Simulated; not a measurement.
Reactions of `CBNC[SiH3]`.

Calculated with an electronic-structure code (gas phase, PBE0-D4/def2-TZVP geometries, no zero-point term in ΔE). CBS: MP2 limit from def2 TZ/QZ plus the TZ coupled-cluster correction, frozen cores. This one scheme is used for every species, atoms too. DFT in def2-TZVPP. No spin–orbit coupling; open shells (•) take unrestricted orbitals. Spin–orbit coupling would lower the free atoms: a little for B, C, Si. One conformer a species, not always the lowest.

| reaction | CCSD(T)/CBS(def2) (eV) |
| --- | --- |
| `CBNC[SiH3]` + `CC[SiH2][SiH2]F` → `CB[SiH2]CC` + `F[SiH2]NC[SiH3]` | ? |
| `CBNC[SiH3]` → `CCBN[SiH3]` | ? |
| `CBNC[SiH3]` → `CB(N)C[SiH3]` | -1.01 |
| `CBNC[SiH3]` → `BN(C)[SiH2]C` | -0.57 |
| `CBNC[SiH3]` → `CBN[SiH2]C` | -1.38 |
| `CBNC[SiH3]` → B• + 2 C• + 10 H• + N• + Si• | 56.35 |
| `CBNC[SiH3]` + `BOCO` → `BOCO[SiH3]` + `CBNC` | ? |
| `CBNC[SiH3]` + `CN[SiH2]Cl` → `[SiH3]CN[SiH2]Cl` + `CBNC` | -0.01 |
| `CBNC[SiH3]` + H₂ → `CBNC` + SiH₄ | -0.37 |
| `CBNC[SiH3]` + `BS[SiH3]` → `BS[SiH2]BC` + `NC[SiH3]` | 1.72 |

Problem. Fill in the missing values. (Estimate.)

Solution. Computed: `CBNC[SiH3]` + `CC[SiH2][SiH2]F` → `CB[SiH2]CC` + `F[SiH2]NC[SiH3]`: +0.99 eV; `CBNC[SiH3]` → `CCBN[SiH3]`: -0.79 eV; `CBNC[SiH3]` + `BOCO` → `BOCO[SiH3]` + `CBNC`: -1.02 eV.

Largest T1 diagnostic: 0.014, for `BS[SiH3]`.

Wall times of runs on species here (2 to 16 atoms): PBE0-D4/def2-TZVPP single point (18 runs), 0.05 to 6.5 s each; CCSD(T)/def2-TZVPP single point (18 runs), 0.1 s to 15 min each. They ran on 2 to 4 threads of various Arm Neoverse and Intel Xeon processors (where recorded). Some hosts were shared with other jobs. The program was a development build.
